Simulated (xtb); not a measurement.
xtb was given this input:
```
$ xtb mol.xyz --gfn 2 --chrg -1 --uhf 1 --json

# file mol.xyz
2

F      0.70100000     0.00000000     0.00000000
F     -0.70100000     0.00000000     0.00000000
```

Problem. Estimate the total energy that GFN2-xTB in xtb 6.7.1 returns for this input.

Solution. -9.4791 Eh
